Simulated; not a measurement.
Input (RI-MP2/def2-TZVPP):
A basis named .json is the Basis Set Exchange file of that set.

Input:
```yaml
crystal:
  periodic: [false, false, false]
  atoms:
    - {symbol: Zr, position_ang: [-0.11279626, -0.20715239, -0.17930792]}
    - {symbol: O, position_ang: [1.39872802, 0.73811048, -0.50865874]}
    - {symbol: O, position_ang: [-0.83474674, 0.29765149, 1.40519833]}
basis:
  gaussian:
    orbitals: def2-TZVPP
    fitting: {mean_field: def2-universal-jkfit, correlation: def2-TZVPP-RIFIT.json}
total_charge: -1
magnetization: {spin_polarized: true, initial_magnetization: 1}
correlation: {method: mp2, electrons: outside_noble_gas}
```

Output:

```
Functional definition: HF
integrals: 0.05 GiB planned
409 factors; integrals over basis functions are off by at most 9.2e-1 eV
328 factors; integrals over basis functions are off by at most 9.9e-1 eV
mean field: 0.23 GiB planned
mean field evaluation 1: about -5338.2966 eV, gradient 3.3e1 eV
mean field evaluation 2: about -5335.7490 eV, gradient 4.7e1 eV
mean field evaluation 4: about -5343.9250 eV, gradient 1.1e0 eV
mean field evaluation 8: about -5344.0048 eV, gradient 1.7e-2 eV
mean field evaluation 16: about -5342.2544 eV, gradient 5.1e-3 eV
mean field evaluation 32: about -5342.3556 eV, gradient 2.8e-1 eV
mean field evaluation 64: about -5343.9961 eV, gradient 5.8e-1 eV
mean field -5344.00484426 eV, -196.3885557300 hartree, gradient 2.4e-6 eV, S^2 0.756389; 9 other end points of the search recorded, 0 dependent functions left out
6 core orbitals not correlated
reference -5344.00484426 eV, -196.3885557300 hartree; 9, 8 occupied and 103, 104 virtual orbitals, 328 factors
second order -17.16601773 eV of doubles, -0.00000000 eV of singles
Total energy: -5361.17086199 eV, -197.0193952458 hartree
```

The spin state was set by rule; other spins were not relaxed.
